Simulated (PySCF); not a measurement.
Isotope clusters of molecular radical cations, worked from isotope masses and abundances (centroid m/z, relative intensity):

1. 168.0581 (100.0), 169.0615 (9.9), 170.0637 (0.8)
2. 112.0494 (100.0), 113.0528 (4.4)
3. 125.9945 (100.0), 126.9972 (4.1), 127.9908 (4.8)
4. 44.0257 (100.0), 45.0291 (2.2)

Lines and terms under 0.3 % are left out. Candidates, as SMILES:
A. `FC(F)O[C@@H]1CS1`
B. `O=C(c1c(cccc1)F)OCC`
C. `FCCCC(F)F`
D. `C=CO`

Question: Match clusters and compounds, and give each formula.

Answer: 
1 = B, C9H9FO2, monoisotopic mass of the neutral 168.0587 u; relative to that species, one 13C gives 9.7 % at +1 and one 18O gives 0.4 % at +2.
2 = C, C4H7F3, monoisotopic mass of the neutral 112.0500 u; relative to that species, one 13C gives 4.3 % at +1.
3 = A, C3H4F2OS, monoisotopic mass of the neutral 125.9951 u; relative to that species, one 13C gives 3.2 % at +1, one 33S gives 0.8 % at +1 and one 34S gives 4.5 % at +2.
4 = D, C2H4O, monoisotopic mass of the neutral 44.0262 u; relative to that species, one 13C gives 2.2 % at +1.

Question: Weight all lines of cluster 3 by their intensities. What mean results?

Answer: 126.126 u over all lines, faint ones too (the ion lacks one electron, 0.0005 u); standard atomic weights give 126.120 g/mol for C3H4F2OS.

Question: Give the exact less the nominal mass of each, in mDa.

Answer: C3H4F2OS -4.9, C9H9FO2 +58.7, C4H7F3 +50.0, C2H4O +26.2 (neutral, monoisotopic).

Abundances used (%; other tables differ somewhat): 12C 98.93, 13C 1.07; 16O 99.757, 17O 0.038, 18O 0.205; 1H 99.9885, 2H 0.0115; 32S 94.93, 33S 0.76, 34S 4.29, 36S 0.02.

Isomers would give the same cluster, so the cluster fixes the formula at best.

Masses and patterns are calculated from tabulated isotope masses and abundances.

Time and hardware: 4 timed runs behind this (inputs of 7 to 21 atoms) needed 9 to 63 s of wall time each, on one thread of Arm Neoverse V1 or Intel Xeon Platinum 8488C (where recorded). Some hosts were shared, so the times are rough.
